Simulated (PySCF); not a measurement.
Species: C7H18AlP.
SMILES with atom numbers: `[CH3:1][CH:2]([CH3:3])[P@+:4]1([AlH3-:5])[CH2:6][C@H:7]([CH3:8])[CH2:9]1` (hydrogens: H10, H11, H12 on C1; H13 on C2; H14, H15, H16 on C3; H17, H18, H19 on Al5; H20, H21 on C6; H22 on C7; H23, H24, H25 on C8; H26, H27 on C9)

Structure used (PBE0-D3(BJ)/def2-SVP), in Å, numbered top down from 1:
```
atom  x, y, z in Å
C1    -2.3562   -0.5024    1.3154
C2    -1.5866   -0.6762    0.0103
C3    -2.4459   -0.4090   -1.2208
P4    -0.1293    0.4540    0.0020
Al5   -0.5150    2.8841    0.0805
C6     1.1212   -0.1435   -1.2229
C7     2.1812   -0.1485   -0.0921
C8     3.2477   -1.2210   -0.1641
C9     1.1950   -0.2247    1.1013
H10   -3.2193   -1.1861    1.3408
H11   -2.7338    0.5268    1.4193
H12   -1.7305   -0.7201    2.1949
H13   -1.1769   -1.7013   -0.0421
H14   -3.3075   -1.0949   -1.2378
H15   -1.8831   -0.5544   -2.1558
H16   -2.8316    0.6225   -1.2195
H17    1.0343    3.3245    0.0727
H18   -1.3192    3.0182    1.4669
H19   -1.3444    3.0862   -1.2835
H20    1.3215    0.4914   -2.0965
H21    0.8755   -1.1641   -1.5606
H22    2.6577    0.8456   -0.0723
H23    2.7963   -2.2263   -0.1860
H24    3.9196   -1.1713    0.7070
H25    3.8628   -1.1072   -1.0703
H26    1.4515    0.3486    2.0024
H27    0.9689   -1.2668    1.3824
```

Level: PBE0/pcSseg-1 in PySCF, non-relativistic, on one gas-phase PBE0-D3(BJ)/def2-SVP geometry that isn't relaxed in the solvent. The solvent is an IEF-PCM continuum (cavity from Bondi-type radii × 1.2). Only the electrostatic response of the medium enters.

Gas phase at PBE0/pcSseg-1: HOMO -7.34 eV, LUMO 0.06 eV, dipole 5.98 D.

Problem. What does the continuum do to the energy, the frontier levels and the dipole at PBE0/pcSseg-1 in acetone and methanol?

Solution. 
| solvent | ε | E(solvent) − E(gas) (kcal/mol) | polarisation term (kcal/mol) | distortion of the solute (kcal/mol) | HOMO (eV) | LUMO (eV) | dipole (D) |
| --- | --- | --- | --- | --- | --- | --- | --- |
| acetone | 20.49 | -8.12 | -9.85 | 1.73 | -7.57 | 0.29 | 7.84 |
| methanol | 32.61 | -8.37 | -10.23 | 1.86 | -7.57 | 0.29 | 7.91 |

The polarisation term is half the interaction of the solute with the surface charges that it induces; the rest is the cost of distorting the solute's density. The sum is the electrostatic part of solvation alone. From acetone to methanol the lowering changes by a factor 1.03, Onsager's factor (ε − 1)/(2ε + 1) by 1.03 and ε itself by 1.6.

Problem. Which radius a makes the point-dipole formula ΔE = −[(ε − 1)/(2ε + 1)]·μ²/a³ give the value in methanol, with the gas-phase dipole?

Solution. μ = 2.354 au and |ΔE| = 0.01334 Eh give a = 3.09 Å; the farthest nucleus lies 4.15 Å from the centroid of the nuclei, so such a sphere wouldn't even hold the nuclei. The formula assumes a rigid point dipole at the centre of a sphere.

Problem. Give the dipole vector in the frame of the coordinates (D, pointing from negative to positive charge), gas and methanol.

Solution. Gas (0.97, -5.90, -0.19), solvent (1.25, -7.80, -0.25). Its length changes by +32 % and its direction by less than 1°.

Problem. Which Mulliken charges (PBE0/pcSseg-1) respond most in acetone (means over atoms taken as equivalent)?

Solution. 
| atoms | environment | gas (e) | solvent (e) | change |
| --- | --- | --- | --- | --- |
| Al5 | aluminium bonded to P and 3 H | +0.614 | +0.704 | +0.090 |
| H17/H18/H19 | Al–H hydrogen | -0.263 | -0.320 | -0.057 |
| H13 | methine hydrogen | +0.144 | +0.167 | +0.023 |
| H21/H27 | methylene hydrogen | +0.141 | +0.163 | +0.022 |
| C2 | sp3 carbon bound to phosphorus | -0.521 | -0.506 | +0.015 |
| C8 | methyl carbon | -0.193 | -0.204 | -0.011 |

Problem. Which Mayer bond orders change most in acetone?

Solution. 
| bond | length (Å) | gas | solvent | change |
| --- | --- | --- | --- | --- |
| P4–Al5 | 2.462 | 0.405 | 0.456 | +0.051 |
| Al5–H18 | 1.608 | 0.868 | 0.846 | -0.022 |
| Al5–H19 | 1.609 | 0.866 | 0.845 | -0.021 |
| Al5–H17 | 1.611 | 0.854 | 0.838 | -0.016 |
| P4–C6 | 1.850 | 0.974 | 0.982 | +0.008 |
| C9–P4 | 1.850 | 0.974 | 0.981 | +0.007 |
| C2–P4 | 1.844 | 0.939 | 0.945 | +0.006 |
| C2–H13 | 1.105 | 0.921 | 0.916 | -0.005 |

The run took 67 s on an Arm Neoverse V1 with one thread, shared host with 32 logical CPUs at a one-minute load of 12, and the process peaked at 1.4 GiB of memory. This is the whole shielding run at PBE0/pcSseg-1 in methanol, SCF included.
